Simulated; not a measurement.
Reaction (atomization): `[C@H]12[C@@H]3[C@@H]4[C@@H]5[C@H]1[Cu]2345` → 5 C• + Cu• + 5 H•

Gas-phase electronic energies from the program, PBE0-D4/def2-TZVP geometries. CCSD(T)/CBS adds triple-zeta CCSD(T) − MP2 to the extrapolated MP2 energy (def2 sets, frozen cores). This one scheme is used for every species, atoms too. Functionals use def2-TZVPP. B3LYP here is the variant with VWN-RPA as its local correlation; programs differ in this. Open shells (•) are unrestricted, without spin–orbit coupling. Spin–orbit coupling would lower the free atoms: a little for C. Scalar relativity is left out up to krypton.

`[C@H]12[C@@H]3[C@@H]4[C@@H]5[C@H]1[Cu]2345`:

```xyz
11

C    -1.077   -0.438   -0.367
C    -0.684    0.929   -0.394
C     0.700    0.995   -0.073
C     1.163   -0.331    0.152
C     0.065   -1.217   -0.030
Cu   -0.383    0.141    1.624
H    -2.057   -0.821   -0.608
H    -1.315    1.765   -0.657
H     1.304    1.891   -0.050
H     2.180   -0.619    0.374
H     0.103   -2.295    0.030
```

(1) What is ΔE at CCSD(T)/CBS? (An estimate is asked.)

(2) What do these levels give: PBE, revPBE, PBE0, B3LYP, MP2/def2-TZVPP, CCSD/def2-TZVPP? (Estimate.)

Largest T1 diagnostic among the species: 0.022.

Answers

(1) The calculation gave: +4796.5 kJ/mol.

(2) The program gave: PBE 4929.4, revPBE 4729.2, PBE0 4847.6, B3LYP 4712.2, MP2/def2-TZVPP 4845.0, CCSD/def2-TZVPP 4582.0 kJ/mol.

Leaving LDA and LC-ωPBE aside and taking each functional with its dispersion term where it has one, the values, not all of them listed here, spread over 338.9 kJ/mol, from BHLYP-D4 to PBE-D4. LDA lies +638.8 kJ/mol from PBE without D4, its usual overbinding. In def2-TZVPP, CCSD(T) changes the Hartree–Fock value by +1206.0 kJ/mol (the triples alone add +102.0 kJ/mol) and MP2 by +1367.1 kJ/mol; breaking electron pairs costs correlation energy, which Hartree–Fock lacks. From BLYP to BHLYP (50 % exact exchange), in def2-TZVPP and without D4, ΔE moves by −100.3 kJ/mol: exact exchange takes away binding that semilocal exchange gives to molecules.

For atomizations the MP2-based limit and the directly extrapolated one differ by several kJ/mol either way, and by 10 to 25 for some Ge, Se and Sn compounds, so smaller differences from it don't rank the levels.

Wall times of runs on species here (11 atoms): LC-wPBE/def2-TZVPP single point, 4.6 s; PBE-D4/def2-TZVPP single point, 5.5 s; PBE0-D4/def2-TZVPP single point, 5.5 s; BHLYP-D4/def2-TZVPP single point, 6.5 s; PBE0-D4/def2-TZVP relaxation, 41 s; PBE0-D4/def2-TZVP vibrational analysis, 4.8 min. They ran on 4 threads of Arm Neoverse V1. The hosts were shared, so the times are rough. The program was a development build.
